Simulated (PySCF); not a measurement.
CH4Cl2GeO

CH4Cl2GeO is a small molecule, neutral, singlet. The structure, one conformer, was relaxed in the gas phase by PBE0-D3(BJ)/def2-SVP. No frequency run checks that it is a minimum.

SMILES: ClC(Cl)[O][GeH3]

```xyz
9

C    -0.718   -0.741   -0.899
O    -0.614    0.504   -0.452
Ge    0.628    1.009    0.792
Cl   -0.858   -1.951    0.445
Cl    0.682   -1.227   -1.941
H    -1.614   -0.868   -1.519
H    -0.067    0.943    2.156
H     0.939    2.447    0.370
H     1.836    0.074    0.689
```
Atoms count from 1 in this order.

Shieldings: GIAO PBE0/pcSseg-2. Shifts are against computed references at the same level: C TMS (σ 184.1 ppm), H TMS (σ 31.24 ppm). Core levels by delta-SCF with SCAN, pcX-2 on the ionised atom and pcseg-1 elsewhere, spin-free X2C (2p3/2 is the spin-free 2p value less a third of a first-order spin-orbit splitting); from the vacuum level, for chosen atoms.

**Question.** Give the shieldings and core levels atom by atom.

**Answer.** 
| atoms | bonded to | σ (ppm) | δ (ppm) | core level (eV) |
| --- | --- | --- | --- | --- |
| C1 | 2 Cl + 1 O + 1 H | 68.3 | 115.8 | 1s 295.28 |
| O2 | 1 C + 1 Ge | 192.1 | - | 1s 538.85 |
| Ge3 | 1 O + 3 H | 1430.9 | - | - |
| Cl4 | 1 C | 552.0 | - | 2p3/2 206.04 |
| Cl5 | 1 C | 554.2 | - | 2p3/2 205.95 |
| H6 | 1 C | 23.66 | 7.59 | - |
| H7 H8 H9 | 1 Ge | 25.95 | 5.29 | - |

Values are those of this one static structure, with the three H of a rotating XH3 group averaged; atoms that internal rotation interchanges would show their mean in an NMR spectrum.

**Question.** By CAM-B3LYP/def2-SVPD (TDDFT singlets, Tamm-Dancoff triplets, ionisation by delta-SCF), where does absorption start, and what does vertical ionisation take?

**Answer.** The lowest singlet lies at 6.66 eV (f 0.003), the strongest of the first 6 at 7.84 eV (f 0.042), the lowest triplet at 6.04 eV; vertical ionisation takes 10.93 eV.

Shieldings and excitations lack spin-orbit coupling, which matters at and next to atoms heavier than Zn.

The 3 runs behind this took 3.4 min in all, one thread each of Arm Neoverse V1 on a shared host, launched as `OMP_NUM_THREADS=1 python cluster_run.py task.json out`.
